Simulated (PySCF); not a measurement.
Isomers of C4H12BN. The calculation used PySCF, PBE0-D3(BJ)/def2-SVP geometry optimisation, gas phase. One conformer each; no zero-point energy, no entropy. No frequencies were run at this level. Point groups hold within 0.08 Å.

Question: Order them by energy at this level, lowest first, and give relative energies in kcal/mol.
A. `CB(C)N(C)C`
B. `CC(C)(C)BN`

Answer: B (0.0), A (1.2).

As drawn, the lower has an N–H bond, which the higher lacks. Neighbours under 2.5 kcal/mol apart (CC(C)(C)BN and CB(C)N(C)C) can change places with a better method, another conformer or zero-point energy.

```
    SMILES      E (Eh)  E rel (kcal/mol)  dipole (D)  point group     A, B, C (MHz)
CC(C)(C)BN  -238.84430               0.0        1.83           Cs  4387, 2496, 2439
CB(C)N(C)C  -238.84232               1.2        1.31     near C2v  4184, 3021, 1835
```

Q: How do the relative energies change in single points at PBE0/pcSseg-1 (no added dispersion term) on the same geometries?

A: 
```tsv
SMILES	PBE0-D3(BJ)/def2-SVP (kcal/mol)	PBE0/pcSseg-1 (kcal/mol)	shift
CC(C)(C)BN	0.0	0.0	0.0
CB(C)N(C)C	1.2	1.2	0.0
```

Each column counts from its own lowest isomer. The order is unchanged; the largest shift is 0.0 kcal/mol.

Q: As an exercise, what shares would exp(−E/RT) give at 1000 K from these electronic energies alone (no entropy, no degeneracies)?

A: RT = 1.987 kcal/mol: CC(C)(C)BN 65.1 %, CB(C)N(C)C 34.9 %.

Wall time of the runs with 18 atoms in the input: PBE0/pcSseg-1 NMR shielding (2 runs), 15 to 18 s each; PBE0-D3(BJ)/def2-SVP geometry optimisation (2 runs), 31 to 33 s each. They ran on one thread (processor not recorded). The times give a sense of scale, and aren't a controlled comparison.
